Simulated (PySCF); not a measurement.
C8H6F2O.
Bonds: O1–C2 (double), C2–C3, C3–C4 (aromatic), C4–C5 (aromatic), C5–C6 (aromatic), C6–C7 (aromatic), C7–C8, C8–F9, C8–F10, C7–C11 (aromatic), C3–C11 (aromatic). Hydrogens: H12 on C2; H13 on C4; H14 on C5; H15 on C6; H16 on C8; H17 on C11.

Computed by this run: PySCF, PBE0-D3(BJ)/def2-SVP geometry optimisation, gas phase; density fitting, grid level 1; the optimiser is geomeTRIC in internal coordinates, started from a GFN2-xTB structure with every atom displaced at random (about 0.01 Å).

Step 2: E = -15845.7339 eV
```
atom  x, y, z in Å  |  force x, y, z in eV/Å
O1     -2.3160   -2.4888   -0.6413   -0.116  -0.005  -0.196
C2     -2.4627   -1.3507   -0.2764    0.141  -0.114   0.756
C3     -1.3379   -0.4117   -0.0553    0.120   0.148  -0.261
C4     -1.5590    0.9363    0.2298   -0.065   0.044   0.069
C5     -0.4829    1.8140    0.3791   -0.068  -0.036   0.029
C6      0.8187    1.3428    0.2559    0.009  -0.046  -0.016
C7      1.0507   -0.0122   -0.0218   -0.051   0.010   0.040
C8      2.4601   -0.5127   -0.1393    0.010   0.042  -0.076
F9      3.1195   -0.3402    1.0284    0.022   0.001   0.012
F10     3.1321    0.1957   -1.0784   -0.013  -0.022   0.029
C11    -0.0229   -0.8770   -0.1797    0.073  -0.089  -0.086
H12    -3.4665   -0.9607    0.0382   -0.016   0.061  -0.305
H13    -2.5837    1.3036    0.3335   -0.030   0.014  -0.017
H14    -0.6650    2.8692    0.5938    0.003  -0.003   0.004
H15     1.6675    2.0210    0.3708   -0.009   0.000   0.004
H16     2.5025   -1.5813   -0.4127    0.003   0.002   0.015
H17     0.1296   -1.9344   -0.4133   -0.013  -0.008   0.001
```

Step 3: E = -15845.7557 eV
```
atom  x, y, z in Å  |  force x, y, z in eV/Å
O1     -2.3695   -2.4992   -0.6072    0.163   0.108   0.038
C2     -2.4611   -1.3520   -0.2485   -0.181  -0.005   0.110
C3     -1.3265   -0.4185   -0.0552    0.046  -0.141  -0.124
C4     -1.5598    0.9292    0.2247    0.005  -0.044   0.090
C5     -0.4872    1.8067    0.3839   -0.009  -0.004  -0.014
C6      0.8148    1.3350    0.2616    0.010  -0.019  -0.006
C7      1.0547   -0.0175   -0.0217   -0.001   0.010   0.021
C8      2.4686   -0.5047   -0.1441    0.009   0.042  -0.033
F9      3.1302   -0.3280    1.0224    0.005  -0.004  -0.007
F10     3.1307    0.2111   -1.0831    0.002  -0.008   0.004
C11    -0.0125   -0.8895   -0.1815   -0.031   0.058  -0.035
H12    -3.4626   -0.9075   -0.0149   -0.014   0.049  -0.059
H13    -2.5873    1.2902    0.3242   -0.021  -0.003  -0.011
H14    -0.6696    2.8615    0.6021    0.010  -0.013  -0.001
H15     1.6611    2.0148    0.3814    0.010   0.007   0.008
H16     2.5200   -1.5720   -0.4191    0.005  -0.015   0.013
H17     0.1402   -1.9467   -0.4141   -0.009  -0.019   0.007
```

Question: Estimate the geometry and energy of step 4. (The exact step hangs on the optimiser's Hessian estimate; all steps are aligned on step 3, rigid shifts and turns removed.)

Answer: E = -15845.7371 eV, largest force 0.851 eV/Å
```
atom  x, y, z in Å  |  force x, y, z in eV/Å
O1     -2.3031   -2.4849   -0.5516   -0.490  -0.249   0.146
C2     -2.4731   -1.3384   -0.2220    0.659  -0.124  -0.524
C3     -1.3270   -0.4176   -0.0549   -0.302   0.281   0.223
C4     -1.5649    0.9283    0.2280    0.171  -0.036   0.050
C5     -0.4892    1.7998    0.3902    0.034   0.118  -0.005
C6      0.8131    1.3275    0.2660   -0.045   0.007   0.008
C7      1.0522   -0.0235   -0.0230    0.011   0.008  -0.009
C8      2.4685   -0.5043   -0.1521   -0.012  -0.014   0.005
F9      3.1356   -0.3239    1.0112   -0.008   0.007  -0.008
F10     3.1238    0.2121   -1.0943   -0.001   0.005  -0.018
C11    -0.0154   -0.8953   -0.1835   -0.062   0.079   0.000
H12    -3.4909   -0.8888   -0.0942    0.026  -0.082   0.113
H13    -2.5937    1.2878    0.3252    0.017  -0.001   0.003
H14    -0.6670    2.8541    0.6128    0.011   0.005   0.003
H15     1.6596    2.0062    0.3908    0.005   0.008   0.003
H16     2.5239   -1.5722   -0.4238   -0.001  -0.014  -0.001
H17     0.1318   -1.9540   -0.4135   -0.014   0.002   0.010
```

The energy changes by +0.0186 eV. The first-order estimate −F·Δx gives -0.0262 eV and the mean of the old and new forces, exact on a quadratic surface, +0.0189 eV. The step makes an angle of 59° with the force vector and moves no atom by more than 0.088 Å. The energy falls at the start of this step and ends higher, so the step passed the lowest point of its straight line.

The cost below is that of the whole optimisation. Hardware: an Intel Xeon Platinum 8488C with one thread, no GPU, on a shared host. Cost: 3.7 min, 0.78 GiB resident at most.
